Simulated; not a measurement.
All-electron atom: Al2+ in [Ne] 3s1 (the NIST ground configuration).

Calculated with a radial shooting solver on a logarithmic mesh with Libxc functionals: non-relativistic Kohn-Sham, r2SCAN, spin-polarised, spherical densities, point nucleus; open shells are filled with parallel spins first; meta-GGA in the generalised Kohn-Sham scheme.

Energy parts (eV):
part                      energy
total                  -6569.830
kinetic                 6560.413
electron-nucleus      -15469.455
Hartree                 2831.327
exchange-correlation    -492.115

Orbitals (lengths in bohr, moments of r in powers of bohr; <r^-3> diverges for s and p1/2):
orbital  occ.  eigenvalue (eV)   <1/r>    <r^2>  <r^-3>
1s up       1        -1538.926   12.58  0.01955       -
1s down     1        -1538.788   12.58  0.01956       -
2s up       1        -131.7916   2.344   0.4662       -
2s down     1        -131.6527   2.341   0.4667       -
2p up       3         -92.0104   2.213   0.4572   35.64
2p down     3         -91.8035   2.214   0.4539   35.68
3s up       1         -24.6513  0.6071    5.544       -

The highest occupied level is 3s up at -24.651 eV. The density falls to 0.001 e/bohr^3 at r = 3.37 bohr. Virial ratio -V/T = 2.00144.

The calculation behind this took 0.13 s of wall time on one thread (processor not recorded).
